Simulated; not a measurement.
Species: Pa+. Configuration: [Rn] 5f2 7s2.

All-electron calculation, scalar-relativistic Kohn-Sham, PBE, spin-polarised, spherical densities, finite nucleus; open shells are filled with parallel spins first (spin-orbit coupling, left out, can overturn this in heavy ions); Fermi nuclear charge, rms radius 5.6995 fm. Program: a radial shooting solver on a logarithmic mesh with Libxc functionals.

Energy parts (eV):
total: -739888.72
kinetic: 865189.39
electron-nucleus: -1867917.61
Hartree: 275418.90
exchange-correlation: -12579.41

Orbitals (lengths in bohr, moments of r in powers of bohr; <r^-3> diverges for s and p1/2; r(max) is where P^2 peaks):
[
 {"orbital": "1s down", "occ.": "1", "eigenvalue (eV)": "-112895.7", "r(max)": "0.008291", "<r^-3>": "-"},
 {"orbital": "1s up", "occ.": "1", "eigenvalue (eV)": "-112895.7", "r(max)": "0.008291", "<r^-3>": "-"},
 {"orbital": "2s up", "occ.": "1", "eigenvalue (eV)": "-21028.83", "r(max)": "0.04913", "<r^-3>": "-"},
 {"orbital": "2s down", "occ.": "1", "eigenvalue (eV)": "-21028.83", "r(max)": "0.04913", "<r^-3>": "-"},
 {"orbital": "2p up", "occ.": "3", "eigenvalue (eV)": "-17548.78", "r(max)": "0.04184", "<r^-3>": "45340"},
 {"orbital": "2p down", "occ.": "3", "eigenvalue (eV)": "-17548.78", "r(max)": "0.04184", "<r^-3>": "45340"},
 {"orbital": "3s up", "occ.": "1", "eigenvalue (eV)": "-5294.581", "r(max)": "0.1390", "<r^-3>": "-"},
 {"orbital": "3s down", "occ.": "1", "eigenvalue (eV)": "-5294.428", "r(max)": "0.1390", "<r^-3>": "-"},
 {"orbital": "3p up", "occ.": "3", "eigenvalue (eV)": "-4325.137", "r(max)": "0.1414", "<r^-3>": "10950"},
 {"orbital": "3p down", "occ.": "3", "eigenvalue (eV)": "-4324.979", "r(max)": "0.1414", "<r^-3>": "10950"},
 {"orbital": "3d up", "occ.": "5", "eigenvalue (eV)": "-3466.775", "r(max)": "0.1156", "<r^-3>": "1229"},
 {"orbital": "3d down", "occ.": "5", "eigenvalue (eV)": "-3466.654", "r(max)": "0.1155", "<r^-3>": "1229"},
 {"orbital": "4s up", "occ.": "1", "eigenvalue (eV)": "-1344.255", "r(max)": "0.3097", "<r^-3>": "-"},
 {"orbital": "4s down", "occ.": "1", "eigenvalue (eV)": "-1344.153", "r(max)": "0.3097", "<r^-3>": "-"},
 {"orbital": "4p up", "occ.": "3", "eigenvalue (eV)": "-1027.223", "r(max)": "0.3304", "<r^-3>": "2860"},
 {"orbital": "4p down", "occ.": "3", "eigenvalue (eV)": "-1027.139", "r(max)": "0.3304", "<r^-3>": "2860"},
 {"orbital": "4d up", "occ.": "5", "eigenvalue (eV)": "-702.3128", "r(max)": "0.3337", "<r^-3>": "291.9"},
 {"orbital": "4d down", "occ.": "5", "eigenvalue (eV)": "-702.2224", "r(max)": "0.3337", "<r^-3>": "291.8"},
 {"orbital": "4f up", "occ.": "7", "eigenvalue (eV)": "-356.1702", "r(max)": "0.2908", "<r^-3>": "64.74"},
 {"orbital": "4f down", "occ.": "7", "eigenvalue (eV)": "-356.0237", "r(max)": "0.2908", "<r^-3>": "64.74"},
 {"orbital": "5s up", "occ.": "1", "eigenvalue (eV)": "-301.6373", "r(max)": "0.6466", "<r^-3>": "-"},
 {"orbital": "5s down", "occ.": "1", "eigenvalue (eV)": "-301.1150", "r(max)": "0.6463", "<r^-3>": "-"},
 {"orbital": "5p up", "occ.": "3", "eigenvalue (eV)": "-204.4710", "r(max)": "0.7182", "<r^-3>": "662.8"},
 {"orbital": "5p down", "occ.": "3", "eigenvalue (eV)": "-203.7486", "r(max)": "0.7176", "<r^-3>": "665.4"},
 {"orbital": "5d up", "occ.": "5", "eigenvalue (eV)": "-100.7913", "r(max)": "0.8157", "<r^-3>": "54.45"},
 {"orbital": "5d down", "occ.": "5", "eigenvalue (eV)": "-99.8288", "r(max)": "0.8145", "<r^-3>": "54.76"},
 {"orbital": "6s up", "occ.": "1", "eigenvalue (eV)": "-53.3937", "r(max)": "1.383", "<r^-3>": "-"},
 {"orbital": "6s down", "occ.": "1", "eigenvalue (eV)": "-52.2510", "r(max)": "1.385", "<r^-3>": "-"},
 {"orbital": "6p up", "occ.": "3", "eigenvalue (eV)": "-29.9794", "r(max)": "1.647", "<r^-3>": "108.4"},
 {"orbital": "6p down", "occ.": "3", "eigenvalue (eV)": "-29.0580", "r(max)": "1.653", "<r^-3>": "106.2"},
 {"orbital": "5f up", "occ.": "2", "eigenvalue (eV)": "-9.9800", "r(max)": "1.112", "<r^-3>": "4.810"},
 {"orbital": "7s up", "occ.": "1", "eigenvalue (eV)": "-9.8314", "r(max)": "3.353", "<r^-3>": "-"},
 {"orbital": "7s down", "occ.": "1", "eigenvalue (eV)": "-9.6084", "r(max)": "3.393", "<r^-3>": "-"},
 {"orbital": "5f down", "occ.": "0", "eigenvalue (eV)": "-8.9334", "r(max)": "1.110", "<r^-3>": "4.728"}
]

The highest occupied level is 7s down at -9.608 eV. The density falls to 0.001 e/bohr^3 at r = 5.03 bohr. Spin moment in Bohr magnetons: 2. The electron density at the nucleus is 6.298e+06 e/bohr^3 (large components only). Summed over all electrons, <r^2> = 85.25 bohr^2, which gives a Langevin (diamagnetic) susceptibility term of -67.5 x 10^-6 cm^3/mol.

The run behind this needed 0.23 s (wall time) on one thread (processor not recorded).
